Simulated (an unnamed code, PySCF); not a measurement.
Reaction (SMILES): CCCCC=O → [CH2]CCCC=O + H atom (the C-H bond at the site shown breaks; other sites are not compared here)
Each molecule is optimised on its own at B3LYP-D3(BJ)/def2-TZVP (unnamed code), one conformer each, not searched for the lowest. Frequencies are from the unnamed code or PySCF.
Geometry of the first species:
SMILES: C(CC=O)CC
```xyz
16

C     -2.8458    -0.2890    -0.3223
C     -1.4366    -0.6095    -0.8115
C     -0.3516     0.0296     0.0516
C      1.0540    -0.2890    -0.4349
C      2.1628     0.3166     0.3806
O      2.0079     1.0084     1.3534
H     -2.9965    -0.6454     0.6993
H     -3.6035    -0.7559    -0.9539
H     -3.0261     0.7885    -0.3252
H     -1.2934    -1.6951    -0.8296
H     -1.3227    -0.2713    -1.8469
H     -0.4568    -0.3033     1.0875
H     -0.4861     1.1142     0.0746
H      1.2333    -1.3722    -0.4619
H      1.2041     0.0410    -1.4716
H      3.1871     0.0795     0.0192
```

Quantity: bond dissociation energy (0 K, with B3LYP-D3(BJ) harmonic zero-point energies), in eV. Cores are frozen in the correlated levels unless marked. UHF or UKS for open shells. No spin-orbit coupling. No relativistic terms. Basis-set limits of correlation are two-point, X^-3; Hartree-Fock from the larger set. The bracket is a focal-point correction in the basis named.

| level | program | bond dissociation energy (eV) | minus last row |
|---|---|---|---|
| HF/cc-pVDZ | unnamed code | 3.18 | -1.17 |
| BLYP-D3(BJ)/def2-TZVPD | unnamed code + dftd3 | 4.17 | -0.18 |
| BLYP/def2-TZVPD | unnamed code | 4.14 | -0.21 |
| revPBE-D3(BJ)/def2-TZVPD | unnamed code + dftd3 | 4.09 | -0.26 |
| PBE0/STO-3G | unnamed code | 5.52 | 1.17 |
| PBE0/def2-TZVPD | unnamed code | 4.14 | -0.21 |
| r2SCAN0/def2-TZVPD | unnamed code | 4.07 | -0.28 |
| CAM-B3LYP-D4/def2-TZVPD | unnamed code + dftd4 | 4.24 | -0.11 |
| LC-wPBE-D3(BJ)/def2-TZVPD | unnamed code + dftd3 | 4.14 | -0.21 |
| RPA@PBE/cc-pVQZ | unnamed code | 4.27 | -0.08 |
| MP2/6-31G* | unnamed code | 3.99 | -0.36 |
| SCS-MP2/6-31G | unnamed code | 3.87 | -0.48 |
| SCS-MP2/cc-pVTZ | unnamed code | 4.35 | 0.00 |
| CCSD(T)/cc-pwCVTZ | unnamed code | 4.29 | -0.06 |
| RI-MP2/CBS(cc-pVTZ,cc-pVQZ)+[CCSD(T)-MP2]/cc-pVTZ | unnamed code | 4.35 | 0.00 |
